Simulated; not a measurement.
`B[SiH](F)S` + `C[SiH3]` → `B[SiH](S)[SiH2]C` + H–F  (formal exchange of groups at the Si–F bond)

Gas-phase electronic energies from the program, PBE0-D4/def2-TZVP geometries. CCSD(T)/CBS is the MP2 limit (def2-TZVPP, def2-QZVPP) plus CCSD(T) − MP2 in def2-TZVPP, frozen cores. This one scheme is used for every species. Functionals use def2-TZVPP. Each species was taken in one conformer, which may not be the lowest. Close contacts that the SMILES don't draw, and that count in the energies: S···B 2.08 Å in `B[SiH](F)S`.

| level | ΔE (kJ/mol) |
| --- | --- |
| ωB97M-V | 149.7 |
| HF/def2-TZVPP | 120.5 |
| CCSD(T)/def2-TZVPP | 134.8 |
| MP2/def2-QZVPP | 143.6 |

**Question.** What does CCSD(T)/CBS give? (Best estimate.)

**Answer.** Computed: +132.2 kJ/mol. The listed levels differ from it by 17.5, -11.7, 2.6, 11.4 kJ/mol.

Largest T1 diagnostic among the species: 0.013.

From PBE to PBE0 (25 % exact exchange), in def2-TZVPP and without D4, ΔE moves by −6.0 kJ/mol. The D4 term adds −12.9 kJ/mol with B3LYP and −8.1 kJ/mol with PBE0; it sums over pairs of atoms, weighted by their polarisabilities, and B3LYP, whose exchange is more repulsive, gets the larger term.

B3LYP here is the variant with VWN-RPA as its local correlation; programs differ in this.

CCSD(T)/CBS has its own doubt, a few kJ/mol and more with outer-core shells, so smaller differences from it don't rank the levels.

Wall-clock times of runs on species here (2 to 14 atoms): CCSD(T)/def2-QZVPP single point, 0.75 s on 2 threads; MP2/def2-QZVPP single point (2 runs), 16 to 44 s each on 2 to 4 threads. They ran on AMD EPYC 7B13 or Arm Neoverse V1 (where recorded). Some hosts were shared with other jobs. The program was a development build.
